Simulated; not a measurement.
Someone proposes this structure and relaxes it. BH2 (intended: SMILES [BH2]), bond B1-H2 stretched by 0.5 A.

```xyz
3

B      0.1559     0.4052     0.0295
H     -1.3488    -0.2941    -0.0045
H      1.1929    -0.1110    -0.0250
```
Charge 0, spin multiplicity 2.

### Question
Does this structure survive relaxation with frozen-core CCSD(T)/def2-TZVP, unrestricted as run, and what comes out?

### Answer
After 6 energy evaluations the energy has fallen by 128.6 kJ/mol and the intended bonds are there. Against the start: Newly counted as bonds: B1–H2 (1.66 → 1.19 Å). The end point (C2v): minimum.

Final geometry:
Distances (Å): B1–H2 1.191, B1–H3 1.191; angles (°): H2–B1–H3 129.0.

At the end point <S²> of the reference = 0.75. Bonds are judged by distance (1.2 times the sum of covalent radii, 1.32 for bridging hydrogen, 1.5 where pieces are held stiffly; atoms across a flat four-ring of two O, N, S or halogen bridges, and doubly bridged s-block atoms, are not joined).
